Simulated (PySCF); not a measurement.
B(F)3(HOMe) (CH4BF3O), SMILES CO.FB(F)F (of its parts, which are bonded in the computed structure), neutral, multiplicity 1. Atoms are numbered in the order given.

```xyz
10

B      0.2073     0.5582    -0.2457
F      1.3366     0.6278    -0.9886
F      0.1909     1.2224     0.9297
F     -0.9575     0.5879    -0.9481
C     -0.9042    -1.5789     0.9019
O      0.2863    -1.0741     0.2700
H     -1.7492    -1.5721     0.1988
H     -1.1074    -0.8942     1.7333
H     -0.7079    -2.5886     1.2865
H      0.5333    -1.6129    -0.4985
```
Charge 0, spin multiplicity 1.

Geometry: r2SCAN-D4/def2-SVP. The structure was generated by enumeration; whether it is a known compound was not checked.

Method: PBE/def2-TZVP (PySCF).

ESP charges are fitted to the potential on shells at 1.4 to 2.0 van der Waals radii. Atomic charges (e):

```csv
atom,Löwdin,IAO,ESP fit
B1,[?],0.78,0.69
F2,0.29,-0.37,-0.34
F3,0.30,-0.36,-0.29
F4,0.28,-0.38,-0.33
C5,[?],-0.24,-0.26
O6,0.28,-0.35,-0.37
H7,0.12,0.16,0.14
H8,0.14,0.19,0.18
H9,0.12,0.16,0.14
H10,[?],0.39,0.43
```

Task: Complete the blanks. (Estimate from the structure and the level; the computed values follow.)

Result: 
- B1, Löwdin: -1.44
- C5, Löwdin: -0.30
- H10, Löwdin: 0.22

Computed Mayer and Wiberg (Löwdin basis) orders of the bonds:
| bond | Mayer | Wiberg |
|---|---|---|
| B1–F2 | 1.16 | 2.00 |
| B1–F3 | 1.17 | 2.01 |
| B1–F4 | 1.13 | 1.98 |
| B1–O6 | 0.54 | 0.88 |
| C5–O6 | 0.91 | 1.40 |
| C5–H7 | 0.96 | 0.93 |
| C5–H8 | 0.96 | 0.92 |
| C5–H9 | 0.96 | 0.94 |
| O6–H10 | 0.86 | 0.93 |
